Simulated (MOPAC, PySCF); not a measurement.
C30H25Sb, start 2, neutral singlet in the gas phase. In the def2 sets core potentials replace the inner electrons of Sb.

Cartesian coordinates (Å):
```xyz
56

Sb     0.0370    -0.0586     0.0010
C      0.0605    -0.1499     2.2288
C      1.1653    -0.6087     2.9528
H      2.1112    -0.8096     2.4408
C      1.0836    -0.8210     4.3317
H      1.9582    -1.1820     4.8798
C     -0.1098    -0.5735     5.0062
H     -0.1753    -0.7354     6.0852
C     -1.2234    -0.1236     4.2956
H     -2.1654     0.0670     4.8169
C     -1.1369     0.0764     2.9189
H     -2.0262     0.4115     2.3744
C      0.1514    -0.1879    -2.2221
C      0.4943     0.9646    -2.9401
H      0.5827     1.9255    -2.4217
C      0.7339     0.9132    -4.3123
H      0.9924     1.8259    -4.8560
C      0.6503    -0.3042    -4.9897
H      0.8413    -0.3487    -6.0649
C      0.3281    -1.4628    -4.2867
H      0.2690    -2.4220    -4.8085
C      0.0801    -1.4016    -2.9126
H     -0.1705    -2.3226    -2.3775
C      2.1834     0.2888    -0.0261
C      2.7295     1.2465     0.8328
H      2.0958     1.7623     1.5597
C      4.0911     1.5451     0.7795
H      4.5065     2.3066     1.4446
C      4.9189     0.8677    -0.1150
H      5.9877     1.0938    -0.1503
C      4.3800    -0.0954    -0.9670
H      5.0252    -0.6272    -1.6711
C      3.0134    -0.3729    -0.9343
H      2.5934    -1.0978    -1.6366
C     -1.0963     1.7620    -0.0385
C     -0.9226     2.7223     0.9622
H     -0.2265     2.5389     1.7848
C     -1.6524     3.9101     0.9307
H     -1.5040     4.6591     1.7125
C     -2.5743     4.1367    -0.0904
H     -3.1516     5.0643    -0.1107
C     -2.7582     3.1778    -1.0857
H     -3.4801     3.3502    -1.8878
C     -2.0146     1.9983    -1.0654
H     -2.1414     1.2675    -1.8683
C     -1.2217    -1.8308     0.0595
C     -1.0065    -2.8419     0.9991
H     -0.1801    -2.7652     1.7106
C     -1.8593    -3.9445     1.0517
H     -1.6762    -4.7380     1.7808
C     -2.9503    -4.0268     0.1875
H     -3.6258    -4.8846     0.2383
C     -3.1806    -3.0104    -0.7390
H     -4.0387    -3.0655    -1.4138
C     -2.3107    -1.9221    -0.8116
H     -2.4849    -1.1468    -1.5629
```
Charge 0, multiplicity 1.

All levels are single points at this geometry (PBE0-D3(BJ)/def2-SVP); Pople sets use spherical d functions. Orbital energies aren't observables, and empty levels follow the basis.

```csv
level,HOMO (eV),LUMO (eV),gap (eV),dipole (D),"vertical IE, Delta-SCF (eV)"
B3LYP-D3(BJ)/def2-SVP in PySCF,-5.77,-0.88,4.89,0.45,6.97
PBE-D3(BJ)/def2-SVP in PySCF,-4.89,-1.56,3.33,0.45,–
ωB97X-D3(BJ)/def2-SVP in PySCF,-8.16,1.20,9.36,0.45,7.36
PM3 in MOPAC,-8.90,-2.46,6.45,0.18,–
PM6 in MOPAC,-9.20,0.03,9.24,0.34,–
PM7 in MOPAC,-9.29,-0.03,9.27,0.14,–
```
